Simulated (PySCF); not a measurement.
## A survey of 33S NMR shifts

Level of theory: PBE0/pcSseg-1 with gauge-including orbitals, geometry: GFN2-xTB, in PySCF (in vacuum, one conformer, non-relativistic, averaged over atoms made equivalent by symmetry, fast rotation or ring inversion).

Shieldings were converted by a linear fit to measured shifts: 33S (scatter 33.3 ppm rms vs sulfate, solution or neat liquid). Occasional misses reach two or three times the rms, and more in compound classes unlike the fitted ones.

Problem. Give the 33S shifts of `CC(=S)NC(C)(C)C`, `O=S1(=O)CCC[C@H](F)C1`, `C=CC1=CC[P@@](C)(=S)C1`.

Solution. 
```tsv
compound	environment	δ (ppm)
CC(=S)NC(C)(C)C	thione sulfur	21
O=S1(=O)CCC[C@H](F)C1	sulfone sulfur	-34
C=CC1=CC[P@@](C)(=S)C1	sulfur bonded to P	-516
```

Problem. Match the shifts 35, -13, -478, -568 ppm to `CC(C)(C)c1pccs1`, `C[C@H]1C=C[P@@](C)(=S)C=C1`, `C=CC[C@@](C)(F)S(=O)(=O)Cl`, `S=[P@]1(C2CC2)C=CCC1`.

Solution. 35: C=CC[C@@](C)(F)S(=O)(=O)Cl (sulfonyl sulfur); -13: CC(C)(C)c1pccs1 (aromatic ring sulfur); -478: C[C@H]1C=C[P@@](C)(=S)C=C1 (sulfur bonded to P); -568: S=[P@]1(C2CC2)C=CCC1 (sulfur bonded to P).

Time and hardware: 7 timed runs behind this (PBE0/pcSseg-1 NMR shielding; inputs of 18 to 21 atoms) needed 37 to 64 s of wall time each (median 43 s), on one thread of Arm Neoverse V1 or Arm Neoverse V2 (where recorded). Some hosts were shared with other jobs.
